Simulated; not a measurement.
Problem. Method: scalar-relativistic Kohn-Sham, LDA (Slater exchange, Perdew-Wang correlation), spin-polarised, spherical densities, finite nucleus; open shells are filled with parallel spins first (spin-orbit coupling, left out, can overturn this in heavy ions); Fermi nuclear charge, rms radius of each element as measured or else 0.836 A^(1/3) + 0.57 fm; computed with a radial shooting solver on a logarithmic mesh with Libxc functionals. Response by self-consistent Sternheimer equations with the Hartree and adiabatic LDA kernel, the relativistic mass of each level held fixed and spin-orbit coupling left out. For heavy and open-shell atoms this level of theory can miss by tens of per cent. Rank Pt2+, Sg+, No, Tc+, Tb2+, Ga+ (NIST ground configurations) by static dipole polarisability, largest first.

Solution. No 101.3, Sg+ 34.99, Tc+ 32.71, Ga+ 16.70, Tb2+ 9.809, Pt2+ 9.726 bohr^3.

Time and hardware: 6 timed runs behind this took 0.68 to 2.1 s of wall time each (median 1.5 s), on one thread (processor not recorded).
